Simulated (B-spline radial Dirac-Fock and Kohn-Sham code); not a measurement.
## Rf⁺: photoemission with 4000 eV photons

System: Rf⁺ in the configuration 1s2 2s2 2p6 3s2 3p6 3d10 4s2 4p6 4d10 4f14 5s2 5p6 5d10 5f14 6s2 6p6 6d1 7s2 (predicted ground configuration).

The run's input, task.json:

```json
{"items": [{
  "Z": 104,
  "q": 1,
  "cfg": [[1, 0, 2], [2, 0, 2], [2, 1, 6], [3, 0, 2], [3, 1, 6], [3, 2, 10], [4, 0, 2], [4, 1, 6], [4, 2, 10], [4, 3, 14], [5, 0, 2], [5, 1, 6], [5, 2, 10], [5, 3, 14], [6, 0, 2], [6, 1, 6], [6, 2, 1], [7, 0, 2]],
  "A": 267,
  "rrms": 5.9532,
  "do": ["binding", "quiet", "photo", "scan"],
  "hv": [21.22, 32.3, 50.9, 68.2, 100, 800, 1010.0, 2000, 2984.4, 3970.0, 4000, 30000, 39400.0, 59318.2, 79100.0, 158000.0]
}]}
```

Launch: `python xray_run.py task.json out`

These are calculated numbers from a radial B-spline solver; the model is independent-particle photoionisation in a Dirac-Hartree-Slater potential with a Latter tail, all multipoles, thresholds from Dirac-Fock ΔSCF. The asymmetry parameter β is from the dipole term alone. Kinetic energies are from the vacuum level. Open shells are spread statistically over j, without multiplet splitting.

The last column is dσ/dΩ = σ/(4π) · [1 + β P₂(cos θ)] at θ = 90° from the polarisation vector of linearly polarised light.

| subshell | electrons | binding (eV) | kinetic (eV) | σ (kb) | β | dσ/dΩ (kb/sr) |
| --- | --- | --- | --- | --- | --- | --- |
| N1 (4s) | 2 | 2283.8 | 1716.2 | 7.94 | 1.33 | 0.213 |
| N2 (4p1/2) | 2 | 2067.0 | 1933.0 | 8.65 | 1.35 | 0.222 |
| N3 (4p3/2) | 4 | 1593.8 | 2406.2 | 31.7 | 1.32 | 0.853 |
| N4 (4d3/2) | 4 | 1256.7 | 2743.3 | 40.3 | 1.16 | 1.34 |
| N5 (4d5/2) | 6 | 1174.7 | 2825.3 | ? | ? | ? |
| N6 (4f5/2) | 6 | 729.7 | 3270.3 | 31.9 | 1.09 | 1.16 |
| N7 (4f7/2) | 8 | 707.0 | 3293.0 | 39.2 | 1.07 | 1.45 |
| O1 (5s) | 2 | 560.9 | 3439.1 | 2.69 | 1.44 | 0.0597 |
| O2 (5p1/2) | 2 | 467.8 | 3532.2 | 2.90 | 1.61 | 0.0451 |
| O3 (5p3/2) | 4 | 343.5 | 3656.5 | 8.73 | 1.49 | 0.176 |
| O4 (5d3/2) | 4 | 206.6 | 3793.4 | 8.84 | 1.33 | 0.236 |
| O5 (5d5/2) | 6 | 188.1 | 3811.9 | 12.0 | 1.44 | 0.268 |
| O6 (5f5/2) | 6 | 32.61 | 3967.4 | 4.21 | 1.14 | 0.145 |
| O7 (5f7/2) | 8 | 29.72 | 3970.3 | 5.06 | 1.10 | 0.180 |
| P1 (6s) | 2 | 95.99 | 3904.0 | 0.594 | 1.47 | 0.0126 |
| P2 (6p1/2) | 2 | 64.46 | 3935.5 | 0.551 | 1.65 | 0.00768 |
| P3 (6p3/2) | 4 | 42.86 | 3957.1 | 1.37 | 1.53 | 0.0258 |
| P4 (6d3/2) | 0.4 | 13.24 | 3986.8 | 0.0667 | 1.36 | 0.00170 |
| P5 (6d5/2) | 0.6 | 12.57 | 3987.4 | 0.0835 | 1.46 | 0.00179 |
| Q1 (7s) | 2 | 14.05 | 3985.9 | 0.0736 | 1.46 | 0.00159 |

Problem. What are σ and β for N5 (4d5/2)?

Solution. σ = 55.8 kb, the largest of all subshells and 21 % of the total, and β = 1.34, which gives dσ/dΩ = 1.47 kb/sr.
